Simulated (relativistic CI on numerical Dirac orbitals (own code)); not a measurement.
Radial parameters of Es61+

Method of calculation: Dirac-Coulomb-Breit CI, orbitals from a KLI potential per configuration, QED by a radiative potential, unscaled Slater integrals (own radial code, finite nucleus).

Slater integrals F^k, G^k are unscaled and averaged over j, outside the closed core [Ar] 3d10; ζ comes from projecting the Hamiltonian with its Breit term on Σ l·s of the shell.

- 4s2.4p6.4d2: F^2(4d,4d) = 361490, F^4(4d,4d) = 246410, ζ(4d) = 281160 cm⁻¹; <r>(4d) = 0.2746, <r^2>(4d) = 0.08642 (bohr units).
- 4s2.4p6.4d.4f: ζ(4d) = 280900, F^2(4d,4f) = 366390, F^4(4d,4f) = 236950, G^1(4d,4f) = 347610, G^3(4d,4f) = 248040, G^5(4d,4f) = 184840, ζ(4f) = 60968 cm⁻¹; <r>(4d) = 0.2748, <r^2>(4d) = 0.08654, <r>(4f) = 0.2505, <r^2>(4f) = 0.07061 (bohr units).
- 4s2.4p5.4d3: ζ(4p) = 2.4006e+06, F^2(4d,4d) = 361450, F^4(4d,4d) = 246380, F^2(4p,4d) = 360030, G^1(4p,4d) = 440780, G^3(4p,4d) = 283080, ζ(4d) = 280490 cm⁻¹; <r>(4p) = 0.2747, <r^2>(4p) = 0.08589, <r>(4d) = 0.2746, <r^2>(4d) = 0.08644 (bohr units).

Question: Give the Racah parameters of the d shell in 4s2.4p6.4d2.

Answer: B = F²/49 − 5F⁴/441 = 4584 cm⁻¹ and C = 35F⁴/441 = 19556 cm⁻¹.

Averages of the first 10 configurations, taken without configuration mixing, which lowers the lowest level and can move excited configurations by several eV; other configurations of the list can lie among them:

```json
{"Configuration": "4s2.4p6.4d2", "Parity": "even", "States": "45", "Average energy above the lowest level (eV)": "111.7"}
{"Configuration": "4s2.4p6.4d.4f", "Parity": "odd", "States": "140", "Average energy above the lowest level (eV)": "466.7"}
{"Configuration": "4s2.4p5.4d3", "Parity": "odd", "States": "720", "Average energy above the lowest level (eV)": "576.5"}
{"Configuration": "4s2.4p5.4d2.4f", "Parity": "even", "States": "3780", "Average energy above the lowest level (eV)": "928.0"}
{"Configuration": "4s.4p6.4d3", "Parity": "even", "States": "240", "Average energy above the lowest level (eV)": "1068.5"}
{"Configuration": "4s.4p6.4d2.4f", "Parity": "odd", "States": "1260", "Average energy above the lowest level (eV)": "1420.1"}
{"Configuration": "4s2.4p6.4f.5s", "Parity": "odd", "States": "28", "Average energy above the lowest level (eV)": "1596.2"}
{"Configuration": "4s2.4p6.4d.5s", "Parity": "even", "States": "20", "Average energy above the lowest level (eV)": "1242.3"}
{"Configuration": "4s2.4p6.4d.5p", "Parity": "odd", "States": "60", "Average energy above the lowest level (eV)": "1461.8"}
{"Configuration": "4s2.4p6.4f2", "Parity": "even", "States": "91", "Average energy above the lowest level (eV)": "826.0"}
```

The run behind this took 1.1 s of wall time on one thread of Arm Neoverse V2. The host was shared with other jobs.
